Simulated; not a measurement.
Results of a calculation; reference values are marked as such.
Ra, 88 electrons, occupied as [Rn] 7s2. Code: a radial shooting solver on a logarithmic mesh with Libxc functionals. Model: Dirac Kohn-Sham, LDA (Slater exchange, Perdew-Wang correlation), spin-unpolarised, spherical densities, finite nucleus; Fermi nuclear charge, rms radius 5.7211 fm.

Spin-orbit splittings of the eigenvalues, e(l+1/2) - e(l-1/2), with zeta = 2 splitting/(2l+1) and mean radii in bohr:

[
 {"shell": "2p", "occ.": "6", "splitting (eV)": "3072", "zeta (eV)": "2048", "<r> j=l-1/2": "0.04923", "<r> j=l+1/2": "0.05891"},
 {"shell": "3p", "occ.": "6", "splitting (eV)": "699.1", "zeta (eV)": "466.0", "<r> j=l-1/2": "0.1481", "<r> j=l+1/2": "0.1656"},
 {"shell": "3d", "occ.": "10", "splitting (eV)": "145.1", "zeta (eV)": "58.04", "<r> j=l-1/2": "0.1432", "<r> j=l+1/2": "0.1484"},
 {"shell": "4p", "occ.": "6", "splitting (eV)": "178.2", "zeta (eV)": "118.8", "<r> j=l-1/2": "0.3431", "<r> j=l+1/2": "0.3789"},
 {"shell": "4d", "occ.": "10", "splitting (eV)": "33.12", "zeta (eV)": "13.25", "<r> j=l-1/2": "0.3781", "<r> j=l+1/2": "0.3891"},
 {"shell": "4f", "occ.": "14", "splitting (eV)": "8.236", "zeta (eV)": "2.353", "<r> j=l-1/2": "0.3851", "<r> j=l+1/2": "0.3907"},
 {"shell": "5p", "occ.": "6", "splitting (eV)": "39.38", "zeta (eV)": "26.25", "<r> j=l-1/2": "0.7675", "<r> j=l+1/2": "0.8496"},
 {"shell": "5d", "occ.": "10", "splitting (eV)": "5.579", "zeta (eV)": "2.232", "<r> j=l-1/2": "0.9795", "<r> j=l+1/2": "1.011"},
 {"shell": "6p", "occ.": "6", "splitting (eV)": "5.696", "zeta (eV)": "3.798", "<r> j=l-1/2": "1.914", "<r> j=l+1/2": "2.179"},
 {"shell": "6d", "occ.": "0", "splitting (eV)": "0.2407", "zeta (eV)": "0.09630", "<r> j=l-1/2": "4.084", "<r> j=l+1/2": "4.346"},
 {"shell": "7p", "occ.": "0", "splitting (eV)": "0.4045", "zeta (eV)": "0.2697", "<r> j=l-1/2": "6.176", "<r> j=l+1/2": "7.014"}
]

Time and hardware: the calculation behind this took 0.25 s of wall time on one thread (processor not recorded).
